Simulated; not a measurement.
The structure below was handed to an optimiser as a first guess. ReO2H3, start shape: trigonal bipyramidal, trans O/O.

```xyz
6

Re     0.0000     0.0000     0.0000
O      0.0000     0.0000     1.9132
O      0.0000     0.0000    -1.9132
H      1.7829     0.0000     0.0000
H     -0.8914     1.5440     0.0000
H     -0.8914    -1.5440     0.0000
```
Charge 0, spin multiplicity 1.

Level of theory: PBE/def2-TZVP with def2 ECPs, restricted.

After 5 energy evaluations the energy has fallen by 30.6 kcal/mol and the intended bonds are there, in a shape that is trigonal bipyramidal, trans O/O. The end point (D3h): saddle of order 2, 66i, 66i cm⁻¹. The lowest imaginary mode moves mainly O2, O3. The symmetry of the start probably held the run here.
Displaced along the imaginary mode, the structure relaxes by a further 0.38 kcal/mol and now the bonds are those of the previous point, in a shape that is distorted trigonal bipyramidal, trans O/O (now against before: sorted bond angles differing by up to 20°). The end point (C2v): minimum.

Final geometry:
```xyz
6

Re    -0.0526    -0.0458     0.0000
O      0.1017     0.2243     1.7317
O      0.1017     0.2243    -1.7317
H      1.5795    -0.0113     0.0000
H     -0.8517     1.3777     0.0000
H     -0.8785    -1.4914     0.0000
```

Another start of this set ends 39.9 kcal/mol lower at this level (five-coordinate with largest angles of 126° and 121°; that end against this one: O–Re 1.71 against 1.76 Å; sorted bond angles differing by up to 60°; C2v). Spin–orbit coupling is left out, which matters for heavy atoms. Bonds are judged by distance (1.2 times the sum of covalent radii, 1.32 for bridging hydrogen, 1.5 where pieces are held stiffly; atoms across a flat four-ring of two O, N, S or halogen bridges, and doubly bridged s-block atoms, are not joined).
